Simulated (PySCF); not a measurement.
This PySCF input asks for the NMR shieldings of `C=C[Si@H](F)[GeH2][CH3]`, C3H9FGeSi; the geometry comes from GFN2-xTB.

```python
import basis_set_exchange as bse
import numpy as np
from pyscf import gto, dft
from pyscf.prop import nmr

atoms = """
C     1.675573    1.515236    0.104773
C     1.953039    0.353492   -0.465286
Si    1.063168   -1.250908   -0.050303
F     1.088847   -2.129188   -1.409930
Ge   -1.167267   -0.918670    0.564945
C    -2.115156    0.526257   -0.388403
H     0.903874    1.602776    0.856923
H     2.196299    2.428349   -0.139688
H     2.736405    0.312667   -1.212158
H     1.848416   -2.069593    0.870447
H    -2.002703   -2.167183    0.422244
H    -1.283756   -0.622807    2.042814
H    -1.614468    1.481322   -0.249830
H    -3.136357    0.624815   -0.029745
H    -2.150327    0.321425   -1.455680
"""
names = dict.fromkeys(["C", "Si", "F", "Ge", "H"], "pcSseg-1")
basis = {el: gto.basis.parse(bse.get_basis(n, elements=[el], fmt="nwchem")) for el, n in names.items()}
mol = gto.M(atom=atoms, basis=basis, charge=0, verbose=0)
mf = dft.RKS(mol, xc="PBE0")
mf.grids.level = 2
mf.grids.alignment = dft.numint.BLKSIZE   # the property module wants whole blocks of grid points
mf.conv_tol = 1e-9
mf.kernel()

calc = nmr.RKS(mf)   # GIAO
C = mf.mo_coeff
Co = C[:, mf.mo_occ > 0]
resp = mf.gen_response(singlet=True, hermi=2)
def vind(x):   # induced exchange potential for any number of trial vectors
    d = np.einsum("pi,xij,qj->xpq", C, 2 * x.reshape(-1, C.shape[1], Co.shape[1]), Co, optimize=True)
    return np.einsum("xpq,pi,qj->xij", resp(d - d.transpose(0, 2, 1)), C, Co, optimize=True).ravel()
mo1, _ = nmr.rhf.solve_mo1(calc, with_cphf=vind)
sigma = calc.kernel(mo1)
for i, s in enumerate(sigma):   # ppm
    w = np.linalg.eigvalsh((s + s.T) / 2)
    print("%2d %-2s iso %8.1f  s11 %8.1f  s22 %8.1f  s33 %8.1f" % (i, mol.atom_pure_symbol(i), w.mean(), *w))
```

**Question.** What are the results?

**Answer.** 
```
 0 C  iso     43.5  s11    -81.8  s22     43.0  s33    169.3
 1 C  iso     41.0  s11    -73.7  s22     32.3  s33    164.5
 2 Si iso    325.7  s11    246.6  s22    330.6  s33    399.9
 3 F  iso    395.4  s11    354.0  s22    388.0  s33    444.2
 4 Ge iso   1612.7  s11   1543.3  s22   1559.8  s33   1734.9
 5 C  iso    196.6  s11    193.7  s22    197.2  s33    199.0
 6 H  iso     25.7  s11     21.5  s22     25.7  s33     30.0
 7 H  iso     25.2  s11     22.3  s22     25.0  s33     28.2
 8 H  iso     24.8  s11     22.9  s22     25.0  s33     26.6
 9 H  iso     25.8  s11     22.5  s22     24.3  s33     30.5
10 H  iso     28.0  s11     21.4  s22     22.7  s33     39.8
11 H  iso     28.1  s11     21.9  s22     22.8  s33     39.7
12 H  iso     31.4  s11     25.4  s22     29.5  s33     39.3
13 H  iso     31.3  s11     25.6  s22     28.0  s33     40.4
14 H  iso     31.4  s11     26.1  s22     28.4  s33     39.7
```

These numbers come from an equivalent density-fitted implementation of the same equations, which agrees with the script to about 0.01 ppm for H and up to a few tenths of a ppm for heavy atoms, so last digits may differ.

Relativistic effects, spin–orbit coupling among them, are left out; they matter for Ge and for the light atoms bonded to it.

Size and cost of the density-fitted run: 178 basis functions, 61 s wall time on 1 thread of an Arm Neoverse N1, shared host; peak memory 0.75 GiB.
